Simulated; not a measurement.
Two structures of CH5BCl2O, singlet, reached by relaxing down either side of one saddle point (PBE0-D4/def2-TZVP). Energies are electronic, without zero-point energy. Computed with an electronic-structure code (basis: def2-TZVPP and def2-QZVPP); correlated methods freeze the cores. Extrapolation: Hartree–Fock as exp(−7.88 √X), correlation as X^−2.97. First:

```
10
angstrom
B -0.2330 0.0608 -0.4262
C 1.1157 0.6658 0.1028
Cl -0.0850 -1.1309 -1.8189
Cl -1.6156 1.2535 -0.6447
H -0.9535 -1.8033 0.3690
O -0.8517 -0.9305 0.7807
H 1.5508 1.3184 -0.6578
H 0.9633 1.2660 1.0036
H 1.8484 -0.1144 0.3252
H -1.7394 -0.5852 0.9663
```

Second:

```
10
angstrom
B -1.6227 -0.1040 -0.7650
C 1.6185 0.4017 0.6725
Cl -1.0021 -0.6461 -2.3226
Cl -1.9365 1.5915 -0.4993
H 0.7692 0.0281 1.2444
O -1.8677 -0.9709 0.2280
H 1.5122 0.1207 -0.3754
H 1.6561 1.4875 0.7520
H 2.5392 -0.0257 1.0689
H -1.6662 -1.8826 -0.0035
```

(1) Which bonds change from the first to the second?

(2) Give the saddle point's structure and its height above each. (To be estimated.)

T1 diagnostic: at most 0.011.

## Answers

(1) CH₃BCl₂ ([CH3][B]([Cl])[Cl]) + H₂O → BHCl₂O ([OH][B]([Cl])[Cl]) + CH₄; bonds formed: C2–H5; dative contacts that become bonds: B1–O6; bonds broken: B1–C2, H5–O6.

(2) By the calculation: 151.1 kJ/mol above the first and 241.3 kJ/mol above the second (CCSD(T) at an estimated basis limit (MP2 extrapolated from triple and quadruple zeta, plus CCSD(T) − MP2 in triple zeta)).
B1  (-0.614, 0.112, -0.427)
C2  (0.994, 0.381, 0.281)
Cl3  (-0.430, -0.838, -1.964)
Cl4  (-1.456, 1.690, -0.561)
H5  (0.016, -0.455, 0.739)
O6  (-1.202, -0.772, 0.675)
H7  (1.344, 0.891, -0.616)
H8  (1.024, 1.088, 1.111)
H9  (1.703, -0.442, 0.436)
H10  (-1.380, -1.653, 0.325)
(Å)

The step is the kind of ligand exchange by which a precursor binds to a hydroxyl group, or is hydrolysed, in atomic layer deposition of oxides.

Labels in which every atom is bracketed show which atoms are joined, not bond orders.

For scale, one of the runs: CCSD(T)/def2-TZVPP, 247 basis functions, launched by `dft run in.yaml --threads 4 --pin off --events-out ev --progress --plain --max-ram 9574MiB`. The run took 3.4 min on 4 CPU threads of an Intel Xeon (shared host), with 5.1 GiB of host memory at its peak.
